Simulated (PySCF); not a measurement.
Compound: C₂H₆ClSi₄ (doublet state).
Geometry (GFN2-xTB, Å), atoms numbered from 1 in this order:
```xyz
13
C2H6ClSi4 angstrom
C      2.9840    0.2241   -1.6804
C      2.0878    0.5898   -0.9640
Si     0.7076    1.0393    0.1853
Si     0.2255   -0.4344    1.9569
Si    -1.7097   -1.2307    0.9141
Si    -1.3897    0.4322   -0.7217
Cl    -2.7568    1.9689   -0.5395
H      3.7660   -0.0767   -2.3177
H      1.0317    2.4328    0.5422
H      1.2262   -1.2758    2.6412
H     -2.9143   -1.1683    1.7564
H     -1.7744   -2.5915    0.3526
H     -1.4883    0.0907   -2.1430
```

Identity: `[SiH]1[Si@@H](C#C)[Si@@H]([SiH2]1)Cl` [radical].

The calculation used UKS B3LYP, pcH-1 on C Cl H Si, non-relativistic, mean-field spin-orbit, GIAO in PySCF. Geometry: GFN2-xTB, one conformer, isolated molecule. A GFN2-xTB geometry isn't a minimum of the functional, and hyperfine couplings can be far from their values at a DFT geometry, by a factor of two or more for some ions and for spin on atoms past the first row. The SCF solution wasn't tested for stability.

(1) Give the principal g shifts and their parts.

(2) What effective moment and Curie constant follow for a powder?

(3) At 34.123 GHz, how far is the centre of the isotropic spectrum from where a free electron (g = 2.002319) resonates?

(4) How much does each term add to the isotropic shift?

(5) In a frozen sample, at which fields do the three g values resonate at 9.5, 34, 94 and 263 GHz (hyperfine left aside), and which band first spreads them over more than twice a line width of 0.5 mT?

Results:

(1) 
| Δg (ppm) | 1 | 2 | 3 |
| --- | --- | --- | --- |
| relativistic mass correction | -122 | -122 | -122 |
| gauge correction | -5 | 40 | 40 |
| orbital Zeeman/spin–orbit | 9 | 2766 | 4479 |
| total | -117 | 2684 | 4397 |

So g = 2.00220, 2.00500, 2.00672 and g_iso = 2.00464; the tensor is rhombic: the two nearest values differ by 38 % of g3 − g1. 

(2) With the mean of g² = 4.0186 and S(S+1) = 0.75: μ_eff = √(⟨g²⟩S(S+1)) = 1.736 μB and χT = 0.12505·⟨g²⟩·S(S+1) = 0.377 cm³ K/mol (cgs; spin-Hamiltonian part alone).

(3) B = hν/(g μB) with μB/h = 13.99624 MHz/mT gives 1217.59 mT for the free electron and 1216.18 mT at g_iso, 1.41 mT lower.

(4) The orbital-Zeeman/spin–orbit term 2418, the mass correction -122 and the gauge correction 25 ppm, for a total of 2321 ppm. The orbital-Zeeman/spin–orbit term is the largest in size. The mass correction is the same along every axis, so the anisotropy comes from the other two: their spans along these axes are 44 (gauge) and 4470 ppm (orbital Zeeman/spin–orbit).

(5) 
```
band    GHz  B(g3) mT  B(g2) mT  B(g1) mT  spread mT
   X    9.5    338.24    338.53    339.00       0.76
   Q   34.0   1210.55   1211.58   1213.28       2.73
   W   94.0   3346.80   3349.66   3354.35       7.55
   J  263.0   9363.93   9371.93   9385.04      21.11
```

The spread grows in proportion to the frequency. Q band is the first where it exceeds 1.0 mT.

The largest Mulliken spin population is on Si4 (+0.92). The angles at Si4 add up to 342.3°, so it is pyramidal.

The HOMO–LUMO gaps are 4.49 eV among the α and 3.46 eV among the β orbitals.

Run time: the PySCF run behind this (13 atoms in its input) took 92 s of wall time on one thread of Intel Xeon Platinum 8581C, with a peak memory of 1 GiB. The host was shared with other jobs.
